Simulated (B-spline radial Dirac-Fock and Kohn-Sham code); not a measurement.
Photoelectron lines of Bk⁶⁺ at 11600 eV

System: berkelium as Bk⁶⁺, [Rn] 5f5.

Model: a relativistic central-field model (Hartree-Slater potential of the initial state, Latter tail, multipole expansion of the photon field, Dirac-Fock thresholds). Program: an atomic code on a B-spline grid. The asymmetry parameter β is from the dipole term alone. Kinetic energies are from the vacuum level. Open shells are spread statistically over j, without multiplet splitting.

The last column is dσ/dΩ = σ/(4π) · [1 + β P₂(cos θ)] at θ = 90° from the polarisation vector of linearly polarised light.

```csv
subshell,electrons,binding (eV),kinetic (eV),σ (kb),β,dσ/dΩ (kb/sr)
3s,2,6651.8,4948.2,4.32,1.75,0.0427
3p1/2,2,6245.3,5354.7,6.45,1.57,0.111
3p3/2,4,5082.9,6517.1,12.2,1.66,0.162
3d3/2,4,4452.8,7147.2,9.03,1.34,0.238
3d5/2,6,4227.2,7372.8,11.3,1.23,0.345
4s,2,1852.4,9747.6,1.37,1.78,0.0118
4p1/2,2,1665.6,9934.4,1.80,1.66,0.0241
4p3/2,4,1351.6,10248.4,3.17,1.77,0.0296
4d3/2,4,1056.6,10543.4,2.04,1.40,0.0484
4d5/2,6,999.9,10600.1,2.54,1.22,0.0786
4f5/2,6,609.6,10990.4,0.373,0.84,0.0172
4f7/2,8,594.7,11005.3,0.442,0.79,0.0212
5s,2,500.6,11099.4,0.385,1.79,0.00321
5p1/2,2,422.8,11177.2,0.469,1.68,0.00604
5p3/2,4,344.2,11255.8,0.802,1.78,0.00695
5d3/2,4,226.7,11373.3,0.437,1.41,0.0103
5d5/2,6,214.6,11385.4,0.540,1.21,0.0169
5f5/2,2.14,90.38,11509.6,0.0201,0.83,0.000938
5f7/2,2.86,88.58,11511.4,0.0236,0.78,0.00115
6s,2,140.9,11459.1,0.0910,1.79,0.000754
6p1/2,2,113.1,11486.9,0.100,1.68,0.00128
6p3/2,4,96.45,11503.6,0.166,1.79,0.00141
```

Branching ratios of the spin-orbit partners (statistical value in brackets): 3p 1.89 (2.00), 3d 1.25 (1.50), 4p 1.76 (2.00), 4d 1.24 (1.50), 4f 1.19 (1.33), 5p 1.71 (2.00), 5d 1.23 (1.50), 5f 1.17 (1.33), 6p 1.65 (2.00).

Run: 6.9 s of CPU time on 1 thread of Neoverse-V1 (shared host), peak memory 0.43 GiB.

Values without a named source are computed, but for edge energies of neutral atoms, which are taken from tables.
